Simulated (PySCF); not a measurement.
Al(H)(OH)2(SH2) (AlH5O2S), SMILES S.[OH][AlH][OH] (of its parts, which are bonded in the computed structure), neutral, multiplicity 1.

The structure is a stationary point at PBE0-D3(BJ)/def2-SVP. One conformer was computed; it need not be the lowest.

All values below come from PySCF with TDDFT-B3LYP/def2-SVPD.

Vertical excitations. Gas-phase values at a fixed geometry.

Computed UV-visible absorptions:
| state | energy (eV) | λ (nm) | f | main pairs |
|---|---|---|---|---|
| S1 | 6.14 | 202 | 0.013 | HOMO→LUMO 73 %, HOMO→LUMO+1 22 % |
| S2 | 6.44 | 193 | 0.026 | HOMO→LUMO+1 71 %, HOMO→LUMO 24 % |
| S3 | 6.88 | 180 | 0.005 | HOMO−1→LUMO 83 % |
| S4 | 6.94 | 179 | 0.040 | HOMO→LUMO+2 82 % |
| S5 | 7.06 | 176 | 0.024 | HOMO−2→LUMO 73 % |
| S6 | 7.11 | 174 | 0.006 | HOMO−1→LUMO+1 73 %, HOMO−2→LUMO 14 % |
| S7 | 7.23 | 172 | 0.009 | HOMO−2→LUMO+1 53 %, HOMO→LUMO+3 35 % |
| S8 | 7.35 | 169 | 0.059 | HOMO→LUMO+3 47 %, HOMO−2→LUMO+1 36 % |
| S9 | 7.44 | 167 | 0.115 | HOMO→LUMO+4 60 %, HOMO−1→LUMO+2 21 % |
| S10 | 7.55 | 164 | 0.140 | HOMO−1→LUMO+2 57 %, HOMO→LUMO+4 27 % |
| T1 | 5.87 | 211 | 0 | HOMO→LUMO 68 %, HOMO→LUMO+1 19 % |
| T2 | 6.14 | 202 | 0 | HOMO→LUMO+1 68 %, HOMO→LUMO 22 % |
| T3 | 6.58 | 188 | 0 | HOMO→LUMO+2 82 % |
| T4 | 6.71 | 185 | 0 | HOMO−1→LUMO 63 %, HOMO−1→LUMO+2 14 % |
Triplets are in the Tamm–Dancoff approximation, which puts them higher than full response would, so one can lie above its singlet here.
